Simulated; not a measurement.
C₆H₁₀MnO₆ (relaxed from a model of cis-Mn(H2O)2(malonaldehydate)2, whose bonding it doesn't keep). Total charge 0; sextet. Geometry r2SCAN-D4/def2-SVP; atoms count from 1.

```xyz
23

C    -1.1676   -0.3149   -2.4071
C    -0.5757   -1.4875   -2.8918
C     0.5010   -2.1460   -2.2596
C    -0.5277    1.1815    2.6588
C    -0.6188    0.0131    3.4275
C    -0.2971   -1.2700    2.9443
Mn    0.4481   -0.3472    0.1763
O     0.3209    2.7714   -0.7521
O     2.1006    0.9123   -0.3990
O    -0.8793    0.3007   -1.3314
O     1.0598   -1.8198   -1.1791
O    -0.1589    1.2655    1.4473
O     0.1079   -1.5677    1.7867
H     0.0621    2.6314    0.1835
H    -0.3107    2.1730   -1.1980
H     1.5854    1.7542   -0.6234
H     2.5324    0.6313   -1.2174
H    -1.9693    0.1345   -3.0316
H    -0.9440   -1.8954   -3.8362
H     0.9057   -3.0434   -2.7800
H    -0.8069    2.1330    3.1602
H    -0.9562    0.1040    4.4626
H    -0.4120   -2.1140    3.6595
```

Single mean-field runs in def2-TZVP are fitted with def2-universal-jkfit. In the sextet geometry the species has come apart into loosely held pieces.

Problem. Estimate the Mulliken populations from the PBE0/def2-TZVP orbitals of the program.

Solution. 
| atom | charge (e) | spin (α − β) | d electrons |
| --- | --- | --- | --- |
| C1 | 0.20 | 0.01 | – |
| C2 | -0.29 | 0.00 | – |
| C3 | 0.19 | 0.01 | – |
| C4 | 0.23 | 0.01 | – |
| C5 | -0.30 | 0.01 | – |
| C6 | 0.21 | 0.01 | – |
| Mn7 | 0.88 | 4.91 | 5.36 |
| O8 | -0.65 | 0.00 | – |
| O9 | -0.63 | 0.01 | – |
| O10 | -0.54 | 0.01 | – |
| O11 | -0.43 | 0.01 | – |
| O12 | -0.54 | 0.00 | – |
| O13 | -0.47 | 0.00 | – |
| H14 | 0.36 | 0.00 | – |
| H15 | 0.35 | 0.00 | – |
| H16 | 0.37 | 0.00 | – |
| H17 | 0.35 | 0.00 | – |
| H18 | 0.11 | 0.00 | – |
| H19 | 0.13 | 0.00 | – |
| H20 | 0.11 | 0.00 | – |
| H21 | 0.10 | 0.00 | – |
| H22 | 0.13 | 0.00 | – |
| H23 | 0.11 | 0.00 | – |
Mulliken values depend strongly on the basis.

Problem. Where does the spin sit?

Solution. Summed by element: C 0.04, Mn 4.91, O 0.03, H 0.02, of 5 unpaired in all. Largest on single atoms: Mn7 4.91, C6 0.01, C1 0.01.

Problem. And the Mayer bond orders between heavy atoms (over 0.3)?

Solution. Mn7–O9 0.31 (2.16 Å); Mn7–O10 0.34 (2.11 Å); Mn7–O11 0.40 (2.09 Å); Mn7–O12 0.31 (2.14 Å); Mn7–O13 0.42 (2.05 Å); C1–C2 1.41 (1.40 Å); C1–O10 1.44 (1.27 Å); C2–C3 1.32 (1.41 Å); C3–O11 1.55 (1.26 Å); C4–C5 1.40 (1.40 Å); C4–O12 1.47 (1.27 Å); C5–C6 1.35 (1.41 Å); C6–O13 1.51 (1.26 Å).
